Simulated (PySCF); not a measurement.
F$_{2}$Sc (SMILES [F][Sc][F]), doublet, at a GFN2-xTB geometry (such geometries of metal compounds can be far from the true shape) (the multiplicity is a formal guess); M062X/6-31G, TDA run with PySCF.

Starting point, a job that works:

The PySCF input:
```python
from pyscf import gto, scf, dft, tdscf

mol = gto.Mole()
mol.atom = '''
    Sc    0.422140    0.277792    0.224280
    F    -0.685662    0.714246   -1.184165
    F    -0.299333   -1.362428    0.660845
'''
mol.basis = '6-31g'
mol.charge = 0
mol.spin = 1
mol.verbose = 4
mol.build()

mf = dft.UKS(mol)
mf.xc = 'm062x'
mf.kernel()
td = mf.TDA()
td.nstates = 5
td.kernel()
td.analyze()
```

It converges to -960.32708 Eh.

Edit:
```diff
 mf.kernel()
-td = mf.TDA()
+td = mf.TDDFT_TDA()
 td.nstates = 5
```

**Question.** Predict the outcome of the edited job.

**Answer.** The class name is misspelt. The run stops with an error: `AttributeError: 'UKS' object has no attribute 'TDDFT_TDA'`.

Edit:
```diff
 td.nstates = 5
+td.max_cycle = 1
 td.kernel()
```

**Question.** What happens when this is run?

**Answer.** td.max_cycle is too small. The run doesn't converge: `TD-SCF states [0, 1, 2, 3, 4] not converged.`.

Edit:
```diff
 td.nstates = 5
+td.analyze()
 td.kernel()
-td.analyze()
```

**Question.** Predict the outcome of the edited job.

**Answer.** td.analyze() was called ahead of td.kernel(). The run stops with an error: `TypeError: unsupported operand type(s) for *: 'NoneType' and 'float'`.

Edit:
```diff
 '''
-mol.basis = '6-31g'
+mol.basis = 'sto-3g'
 mol.charge = 0
```

**Question.** What does the program do after this edit?

**Answer.** A minimal basis was used for excited states. The run ends without an error and gives excitation energies of 3.70, 3.95, 3.96, 4.22, 4.88 eV, where the correct input gives 0.96, 1.22, 1.40, 2.11, 2.54 eV.
